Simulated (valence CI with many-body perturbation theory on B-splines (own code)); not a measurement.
## Hyperfine factors and g values of No88+

Calculated by valence CI with perturbative core correlation (CI+MBPT): four valence electrons over a frozen Dirac-Fock core [Ne], a basis of 11 s, 11 p, 9 d, 7 f, 5 g, 2 h, 1 i functions for each j, with the one-electron correlation potential Σ1, the two-electron term Σ2, the three-electron term Σ3, Breit, model QED; selected CI, second order for the rest (own B-spline code, finite nucleus).

The last digits are not significant, and no measured levels were compared; by estimate large intervals hold to a few tenths of a per cent, small ones and those within an open d or f shell to about a per cent.

A/g_I is the dipole constant over the nuclear g factor μ/I (μ in nuclear magnetons, uniformly magnetised nucleus), B/Q the quadrupole constant per barn. Both hold the static response of the core; the bare values leave it out. Large factors of s and p1/2 electrons are usually good to 5 to 10 %; those of open d and f shells near neutrality can be off by tens of per cent, and small factors of p3/2, d and f electrons come from cancelling terms and can be off by a factor of two or in sign, in half-filled shells by more. B is blank for J = 1/2, where it vanishes, and for nearly pure S terms. Energies count from the lowest level. Levels with J = 0 are left out.

Levels are named by their leading jj configuration (3d3/2^4 stands for four electrons in 3d with j = 3/2), which in mixed levels can hold well under half, so a name can repeat and another be missing. Letters in brackets count levels of one name in rising energy.

| Level | E (Ry) | g | A/g_I (MHz) | A/g_I bare | B/Q (MHz/b) | B/Q bare |
| --- | --- | --- | --- | --- | --- | --- |
| (3s^2 3p1/2 3p3/2) J=1 | 130.09 | 1.476 | -2480000 | -2440000 | 750000 | 742000 |
| (3s^2 3p1/2 3p3/2) J=2 | 131.00 | 1.138 | 3830000 | 3780000 | 1460000 | 1440000 |
| (3s 3p1/2^2 3p3/2) J=2 | 151.63 | 1.464 | 8890000 | 8740000 | 1430000 | 1420000 |
| (3s 3p1/2^2 3p3/2) J=1 | 153.98 | 1.024 | -6270000 | -6150000 | 609000 | 604000 |
| (3s^2 3p1/2 3d3/2) J=2 | 154.42 | 0.752 | 3740000 | 3700000 | 330000 | 335000 |
| (3s^2 3p1/2 3d3/2) J=1 | 160.39 | 0.911 | -4400000 | -4310000 | 334000 | 334000 |
| (3s 3p1/2^2 3d3/2) J=1 | 176.53 | 0.460 | -8120000 | -7960000 | 136000 | 139000 |
| (3s 3p1/2^2 3d3/2) J=2 | 177.42 | 1.083 | 8830000 | 8690000 | 269000 | 274000 |
| (3s^2 3p1/2 3d5/2) J=2 | 182.84 | 1.266 | -1980000 | -1940000 | 223000 | 225000 |
| (3s^2 3p1/2 3d5/2) J=3 | 183.14 | 1.084 | 2330000 | 2300000 | 251000 | 253000 |
| (3s 3p1/2^2 3d5/2) J=3 | 204.45 | 1.313 | 5830000 | 5740000 | 243000 | 246000 |
| (3s 3p1/2^2 3d5/2) J=2 | 206.11 | 1.031 | -5550000 | -5440000 | 200000 | 202000 |
| (3s^2 3p3/2^2) J=2 | 262.09 | 1.303 | 689000 | 683000 | 44200 | 43800 |
| (3s 3p1/2 3p3/2^2) J=2 [a] | 280.34 | 1.498 | 4730000 | 4660000 | 119000 | 117000 |
| (3s 3p1/2 3p3/2^2) J=3 | 282.56 | 1.292 | 8000000 | 7870000 | 76400 | 75900 |
| (3s 3p1/2 3p3/2^2) J=2 [b] | 284.67 | 1.103 | 1460000 | 1450000 | -7640 | -7250 |
| (3s 3p1/2 3p3/2^2) J=1 [a] | 285.06 | 1.221 | 4120000 | 4060000 | -924000 | -916000 |
| (3s 3p1/2 3p3/2^2) J=1 [b] | 286.84 | 1.307 | 8150000 | 8020000 | 871000 | 862000 |
| (3s^2 3p3/2 3d3/2) J=3 | 288.82 | 1.055 | 874000 | 873000 | 1690000 | 1680000 |
| (3s^2 3p3/2 3d3/2) J=1 | 290.22 | 1.129 | 1080000 | 1070000 | -784000 | -779000 |
| (3s^2 3p3/2 3d3/2) J=2 | 290.45 | 1.041 | -464000 | -442000 | -74000 | -73300 |
| (3s 3p1/2 3p3/2 3d3/2) J=2 [a] | 303.49 | 1.075 | 1840000 | 1820000 | -96200 | -95400 |
| (3s 3p1/2 3p3/2 3d3/2) J=1 [a] | 304.23 | 1.079 | 2750000 | 2720000 | -675000 | -672000 |
| (3s 3p1/2 3p3/2 3d3/2) J=3 [a] | 304.88 | 1.096 | 5070000 | 5000000 | 634000 | 631000 |
| (3s 3p1/2 3p3/2 3d3/2) J=4 | 306.83 | 1.115 | 6320000 | 6230000 | 1640000 | 1640000 |
| (3s 3p1/2 3p3/2 3d3/2) J=2 [b] | 306.95 | 1.249 | 4680000 | 4610000 | -72900 | -74400 |
| (3s 3p1/2 3p3/2 3d3/2) J=2 [c] | 308.15 | 0.899 | 4330000 | 4270000 | -518000 | -511000 |
| (3s 3p1/2 3p3/2 3d3/2) J=3 [b] | 309.32 | 1.115 | 4130000 | 4080000 | 1120000 | 1120000 |
| (3s 3p1/2 3p3/2 3d3/2) J=1 [b] | 309.91 | 1.375 | 1.28e+07 | 1.26e+07 | 500000 | 497000 |
| (3s 3p1/2 3p3/2 3d3/2) J=3 [c] | 310.14 | 1.034 | 2010000 | 1990000 | 1350000 | 1340000 |
| (3s 3p1/2 3p3/2 3d3/2) J=1 [c] | 310.28 | 1.001 | 1.17e+07 | 1.15e+07 | 316000 | 315000 |
| (3s 3p1/2 3p3/2 3d3/2) J=2 [d] | 310.80 | 1.234 | 1530000 | 1510000 | 808000 | 799000 |
| (3s^2 3p3/2 3d5/2) J=4 | 312.31 | 1.224 | 343000 | 345000 | 1800000 | 1780000 |
| (3s 3p1/2 3p3/2 3d3/2) J=2 [e] | 313.08 | 0.977 | -819000 | -791000 | 120000 | 122000 |

Time and hardware: the calculation behind this took 3.2 min on one thread of Intel Xeon Platinum 8488C (Sapphire Rapids). The host was shared, so the time is rough.
